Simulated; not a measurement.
Pa2+, configuration [Rn] 5f2 6d1 (the NIST ground configuration). All-electron calculation, Dirac Kohn-Sham, PBE, spin-unpolarised, spherical densities, finite nucleus; open shells fill j = l - 1/2 first; Fermi nuclear charge, rms radius 5.6995 fm. Program: a radial shooting solver on a logarithmic mesh with Libxc functionals.

Radial electron density D(r) = 4 pi r^2 rho(r):

r (bohr)  D(r) (e/bohr)
0.002211          57.15
0.003021          78.68
0.004128          102.7
0.005594          124.3
0.007642          138.3
0.01044           138.8
0.01415           128.9
0.01933           123.4
0.02641           140.1
0.03579           168.7
0.04889           171.6
0.0668            145.6
0.09126           151.1
0.1237            169.5
0.169             126.2
0.2308            106.3
0.3128            120.5
0.4274            73.66
0.5839            40.81
0.7913            32.59
1.081             17.61
1.477             10.15
2.018             5.587
2.734             1.848
3.736            0.3605
5.103           0.04772
6.917          0.003200

D(r) has 4 maxima, at r = 0.00904, 0.0427, 0.119, 0.296 bohr, and minima at 0.0184, 0.0753, 0.211 bohr, inside which lie 2.08, 10.89, 30.06 electrons.

The calculation behind this took 0.28 s (wall time) on one thread of Intel Xeon Platinum 8488C. The host was shared with other jobs, which can slow a run.
